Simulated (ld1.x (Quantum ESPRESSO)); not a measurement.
**Building the TM semilocal potential for Zr (PBEsol, scalar-relativistic).**

Input for ld1.x (Quantum ESPRESSO) 7.5:

```
&input
   title='Zr', zed=40., rel=1, dft='PBESOL', iswitch=3,
   config='[Kr] 4d2.5 4f-2 5s1.5 5p0',
   nld=4, rlderiv=3.15, eminld=-6.0, emaxld=5.0, deld=0.02
 /
 &inputp
   pseudotype=1, tm=.true., lloc=3,
   nlcc=.true., new_core_ps=.true., rcore=1.50,
   file_pseudopw='Zr.pp', file_wfcaegen='ae.wfc', file_wfcncgen='nc.wfc'
 /
4
4S  1  0   2.00   0.00  2.00  2.00  0.0
4P  2  1   6.00   0.00  1.75  1.75  0.0
4D  3  2   2.50   0.00  2.90  2.90  0.0
4F  4  3  -2.00   0.45  2.55  2.55  0.0
 &test
   configts(1)='4s2 4p6 4d2.5 5s1.5 5p0'
 /
```

Command:

```bash
ld1.x < Zr.in > Zr.out
```

Resulting log (shortened: banner, matrices, multipoles, cross overlaps and the repeated all-electron block are left out):

```
Program LD1 v.7.5
     --------------------------- All-electron run ----------------------------

     Zr
     scalar relativistic calculation

     atomic number is 40.00
     dft =PBESOL   lsd =0 sic =0 latt =0  beta=0.20 tr2=1.0E-14
     Exchange-correlation= PBESOL
                           (   1   4  10   8   0   0   0)
     mesh =1225 r(mesh) = 100.59681 a.u. xmin = -7.00 dx = 0.01250
     1 Ry =  13.60569312 eV, c = 137.03599908

     n l     nl                  e(Ry)          e(Ha)          e(eV)
     1 0     1S 1( 2.00)     -1309.1769      -654.5884    -17812.2585
     2 0     2S 1( 2.00)      -181.3311       -90.6655     -2467.1347
     2 1     2P 1( 6.00)      -161.7287       -80.8643     -2200.4307
     3 0     3S 1( 2.00)       -29.6232       -14.8116      -403.0436
     3 1     3P 1( 6.00)       -23.2387       -11.6193      -316.1786
     4 0     4S 1( 2.00)        -3.9203        -1.9602       -53.3387
     4 1     4P 1( 6.00)        -2.3066        -1.1533       -31.3824
     3 2     3D 1(10.00)       -12.7514        -6.3757      -173.4914
     4 2     4D 1( 2.50)        -0.2149        -0.1074        -2.9237
     5 0     5S 1( 1.50)        -0.3047        -0.1524        -4.1459
     5 1     5P 1( 0.00)        -0.0948        -0.0474        -1.2903

     final scf error:  1.4E-15 reached in  26 iterations

     Etot =   -7192.930071 Ry,   -3596.465036 Ha,  -97864.799201 eV

     Ekin =    7395.287399 Ry,    3697.643699 Ha,  100618.010900 eV
     Encl =  -17327.248751 Ry,   -8663.624376 Ha, -235749.229173 eV
     Eh   =    2962.763029 Ry,    1481.381515 Ha,   40310.444569 eV
     Exc  =    -223.731747 Ry,    -111.865874 Ha,   -3044.025498 eV

     normalization and overlap integrals

     s(1S/1S) =  1.000000  <r> =   0.0371  <r2> =    0.0019  r(max) =   0.0241
     s(2S/2S) =  1.000000  <r> =   0.1627  <r2> =    0.0312  r(max) =   0.1368
     s(2P/2P) =  1.000000  <r> =   0.1418  <r2> =    0.0246  r(max) =   0.1093
     s(3S/3S) =  1.000000  <r> =   0.4588  <r2> =    0.2414  r(max) =   0.4060
     s(3P/3P) =  1.000000  <r> =   0.4624  <r2> =    0.2492  r(max) =   0.4010
     s(4S/4S) =  1.000000  <r> =   1.2150  <r2> =    1.6758  r(max) =   1.0764
     s(4P/4P) =  1.000000  <r> =   1.3743  <r2> =    2.1718  r(max) =   1.1748
     s(3D/3D) =  1.000000  <r> =   0.4527  <r2> =    0.2479  r(max) =   0.3451
     s(4D/4D) =  1.000000  <r> =   2.4011  <r2> =    7.3218  r(max) =   1.6260
     s(5S/5S) =  1.000000  <r> =   3.7936  <r2> =   16.4626  r(max) =   3.1935
     s(5P/5P) =  1.000000  <r> =   5.3143  <r2> =   33.0112  r(max) =   4.2572

     ------------------------ End of All-electron run ------------------------

     --------------------- Generating NC pseudopotential ---------------------

      Generating local pot.: lloc=3, matching radius rcloc =   2.5500

      Computing core charge for nlcc:

       r > 1.51 : true rho core
      Core charge pseudized with two Bessel functions
      Integrated core pseudo-charge :   2.31

      Wfc   4S  rcut= 1.986  Using Troullier-Martins method

      Wfc   4P  rcut= 1.753  Using Troullier-Martins method

      Wfc   4D  rcut= 2.890  Using Troullier-Martins method

     ------------------- End of pseudopotential generation -------------------

     Computing logarithmic derivative in   3.13425
     Computing logarithmic derivative in   3.13425
     Computing the partial wave expansion
     R is outside the sphere for l=    0 j= 0.00
     R is outside the sphere for l=    1 j= 0.00
     R is outside the sphere for l=    2 j= 0.00
       no projector for channel:   3

     ---------------------- Testing the pseudopotential ----------------------

     Zr
     scalar relativistic calculation

     atomic number is 40.00   valence charge is 12.00
     dft =PBESOL   lsd =0 sic =0 latt =0  beta=0.20 tr2=1.0E-14
     mesh =1225 r(mesh) = 100.59681 xmin = -7.00 dx = 0.01250

     n l     nl             e AE (Ry)        e PS (Ry)    De AE-PS (Ry)
     1 0     4S   1( 2.00)       -3.92032       -3.92032       -0.00000
     2 1     4P   1( 6.00)       -2.30657       -2.30657        0.00001
     3 2     4D   1( 2.50)       -0.21489       -0.21489        0.00000
     2 0     5S   1( 1.50)       -0.30472       -0.37866        0.07395  !
     3 1     5P   1( 0.00)       -0.09483       -0.09681        0.00197

     eps = 6.4E-15  iter = 36

     Etot =   -7192.930071 Ry,   -3596.465036 Ha,  -97864.799201 eV
     Etotps =   -96.989518 Ry,     -48.494759 Ha,   -1319.609614 eV

     Ekin =      28.610850 Ry,      14.305425 Ha,     389.270441 eV
     Encl =    -196.163576 Ry,     -98.081788 Ha,   -2668.941416 eV
     Ehrt =      76.064859 Ry,      38.032429 Ha,    1034.915127 eV
     Ecxc =     -13.542505 Ry,      -6.771252 Ha,    -184.255162 eV
     (Ecc =      -1.153098 Ry,      -0.576549 Ha,     -15.688700 eV)
     Epseu=       8.040854 Ry,       4.020427 Ha,     109.401396 eV

     ---------------------- End of pseudopotential test ----------------------
```

The potential misses its own reference levels by up to 1.0 eV, so it is not fit for use. ld1.x takes every shell without a wave as core, so the model core holds the 5s electrons as well and exchange and correlation see them twice. This cancels in the reference configuration, but the file is broken for other ones, and its errors say nothing about a proper core correction.

Generation and configuration tests took about 2 s on one core of a shared server CPU.

Transferability test of the new file with ld1.x, input:

```
&input
   title='Zr', zed=40., rel=1, dft='PBESOL', iswitch=2,
   config='[Kr] 4d2.5 4f-2 5s1.5 5p0'
 /
 &test
   file_pseudo='Zr.pp', nconf=8,
   configts(1)='4s2 4p6 4d2.5 5s1.5 5p0',
   configts(2)='4s2 4p6 4d2 5s2 5p0',
   configts(3)='4s2 4p6 4d2 5s1 5p0',
   configts(4)='4s2 4p6 4d2 5s0 5p0',
   configts(5)='4s1 4p6 4d2 5s2 5p0',
   configts(6)='4s2 4p6 4d2 5s1 5p1',
   configts(7)='4s2 4p6 4d2 5s1.5 5p0',
   configts(8)='4s2 4p6 4d1 5s0 5p0'
 /
```

```bash
ld1.x < Zr.test.in > Zr.test.out
```

Pseudopotential blocks of its output, shortened (energy terms left out):

```
     ---------------------- Testing the pseudopotential ----------------------

     n l     nl             e AE (Ry)        e PS (Ry)    De AE-PS (Ry)
     1 0     4S   1( 2.00)       -3.92032       -3.92032       -0.00000
     2 1     4P   1( 6.00)       -2.30657       -2.30657        0.00001
     3 2     4D   1( 2.50)       -0.21489       -0.21489        0.00000
     2 0     5S   1( 1.50)       -0.30472       -0.37866        0.07395  !
     3 1     5P   1( 0.00)       -0.09483       -0.09681        0.00197

     eps = 7.5E-15  iter = 22

     Etot =   -7192.930071 Ry,   -3596.465036 Ha,  -97864.799201 eV
     Etotps =   -96.989517 Ry,     -48.494759 Ha,   -1319.609610 eV

     ---------------------- End of pseudopotential test ----------------------

          ---------------------- Testing the pseudopotential ----------------------

     n l     nl             e AE (Ry)        e PS (Ry)    De AE-PS (Ry)
     1 0     4S   1( 2.00)       -4.00241       -3.97040       -0.03201  !
     2 1     4P   1( 6.00)       -2.38349       -2.35671       -0.02678  !
     3 2     4D   1( 2.00)       -0.26544       -0.24855       -0.01689  !
     2 0     5S   1( 2.00)       -0.32814       -0.39617        0.06803  !
     3 1     5P   1( 0.00)       -0.10682       -0.10274       -0.00408

     eps = 6.9E-15  iter = 39

     Etot =   -7192.968336 Ry,   -3596.484168 Ha,  -97865.319830 eV
     Etotps =   -97.067458 Ry,     -48.533729 Ha,   -1320.670048 eV
     dEtot_ae =      -0.038265 Ry
     dEtot_ps =      -0.077941 Ry,   Delta E=       0.039675 Ry

     ---------------------- End of pseudopotential test ----------------------

          ---------------------- Testing the pseudopotential ----------------------

     n l     nl             e AE (Ry)        e PS (Ry)    De AE-PS (Ry)
     1 0     4S   1( 2.00)       -4.49426       -4.53263        0.03837  !
     2 1     4P   1( 6.00)       -2.87558       -2.91248        0.03689  !
     3 2     4D   1( 2.00)       -0.73531       -0.76787        0.03256  !
     2 0     5S   1( 1.00)       -0.73321       -0.86747        0.13426  !
     3 1     5P   1( 0.00)       -0.45904       -0.49395        0.03491  !

     eps = 7.7E-15  iter = 29

     Etot =   -7192.441299 Ry,   -3596.220650 Ha,  -97858.149121 eV
     Etotps =   -96.441341 Ry,     -48.220671 Ha,   -1312.151291 eV
     dEtot_ae =       0.488772 Ry
     dEtot_ps =       0.548176 Ry,   Delta E=      -0.059404 Ry

     ---------------------- End of pseudopotential test ----------------------

          ---------------------- Testing the pseudopotential ----------------------

     n l     nl             e AE (Ry)        e PS (Ry)    De AE-PS (Ry)
     1 0     4S   1( 2.00)       -5.06608       -5.19715        0.13107  !
     2 1     4P   1( 6.00)       -3.44544       -3.56467        0.11923  !
     3 2     4D   1( 2.00)       -1.26900       -1.36728        0.09829  !
     2 0     5S   1( 0.00)       -1.16888       -1.39944        0.23056  !
     3 1     5P   1( 0.00)       -0.84486       -0.94619        0.10133  !

     eps = 7.4E-15  iter = 20

     Etot =   -7191.492497 Ry,   -3595.746248 Ha,  -97845.240004 eV
     Etotps =   -95.312401 Ry,     -47.656200 Ha,   -1296.791273 eV
     dEtot_ae =       1.437574 Ry
     dEtot_ps =       1.677117 Ry,   Delta E=      -0.239542 Ry

     ---------------------- End of pseudopotential test ----------------------

          ---------------------- Testing the pseudopotential ----------------------

     n l     nl             e AE (Ry)        e PS (Ry)    De AE-PS (Ry)
     1 0     4S   1( 1.00)       -4.92088       -4.88863       -0.03225  !
     2 1     4P   1( 6.00)       -3.26271       -3.22377       -0.03894  !
     3 2     4D   1( 2.00)       -0.99239       -0.95502       -0.03737  !
     2 0     5S   1( 2.00)       -0.84156       -0.97883        0.13727  !
     3 1     5P   1( 0.00)       -0.53017       -0.53764        0.00747  !

     eps = 7.4E-15  iter = 44

     Etot =   -7188.522730 Ry,   -3594.261365 Ha,  -97804.834275 eV
     Etotps =   -92.652129 Ry,     -46.326065 Ha,   -1260.596441 eV
     dEtot_ae =       4.407341 Ry
     dEtot_ps =       4.337388 Ry,   Delta E=       0.069953 Ry

     ---------------------- End of pseudopotential test ----------------------

          ---------------------- Testing the pseudopotential ----------------------

     n l     nl             e AE (Ry)        e PS (Ry)    De AE-PS (Ry)
     1 0     4S   1( 2.00)       -4.09374       -4.10955        0.01581  !
     2 1     4P   1( 6.00)       -2.47435       -2.48925        0.01491  !
     3 2     4D   1( 2.00)       -0.34271       -0.35377        0.01107  !
     2 0     5S   1( 1.00)       -0.38094       -0.47587        0.09492  !
     3 1     5P   1( 1.00)       -0.15051       -0.15461        0.00409

     eps = 9.9E-15  iter = 38

     Etot =   -7192.742435 Ry,   -3596.371218 Ha,  -97862.246288 eV
     Etotps =   -96.760135 Ry,     -48.380068 Ha,   -1316.488706 eV
     dEtot_ae =       0.187636 Ry
     dEtot_ps =       0.229382 Ry,   Delta E=      -0.041747 Ry

     ---------------------- End of pseudopotential test ----------------------

          ---------------------- Testing the pseudopotential ----------------------

     n l     nl             e AE (Ry)        e PS (Ry)    De AE-PS (Ry)
     1 0     4S   1( 2.00)       -4.23717       -4.23767        0.00050
     2 1     4P   1( 6.00)       -2.61858       -2.62140        0.00282
     3 2     4D   1( 2.00)       -0.49111       -0.49710        0.00598  !
     2 0     5S   1( 1.50)       -0.52533       -0.62327        0.09794  !
     3 1     5P   1( 0.00)       -0.27673       -0.28906        0.01234  !

     eps = 9.9E-15  iter = 21

     Etot =   -7192.755536 Ry,   -3596.377768 Ha,  -97862.424528 eV
     Etotps =   -96.813364 Ry,     -48.406682 Ha,   -1317.212921 eV
     dEtot_ae =       0.174535 Ry
     dEtot_ps =       0.176153 Ry,   Delta E=      -0.001618 Ry

     ---------------------- End of pseudopotential test ----------------------

          ---------------------- Testing the pseudopotential ----------------------

     n l     nl             e AE (Ry)        e PS (Ry)    De AE-PS (Ry)
     1 0     4S   1( 2.00)       -5.99017       -6.12001        0.12984  !
     2 1     4P   1( 6.00)       -4.34672       -4.46766        0.12094  !
     3 2     4D   1( 1.00)       -2.06937       -2.17155        0.10217  !
     2 0     5S   1( 0.00)       -1.77036       -2.07538        0.30502  !
     3 1     5P   1( 0.00)       -1.37819       -1.50837        0.13019  !

     eps = 9.4E-15  iter = 21

     Etot =   -7189.832526 Ry,   -3594.916263 Ha,  -97822.654958 eV
     Etotps =   -93.550768 Ry,     -46.775384 Ha,   -1272.823046 eV
     dEtot_ae =       3.097545 Ry
     dEtot_ps =       3.438749 Ry,   Delta E=      -0.341204 Ry

     ---------------------- End of pseudopotential test ----------------------
```
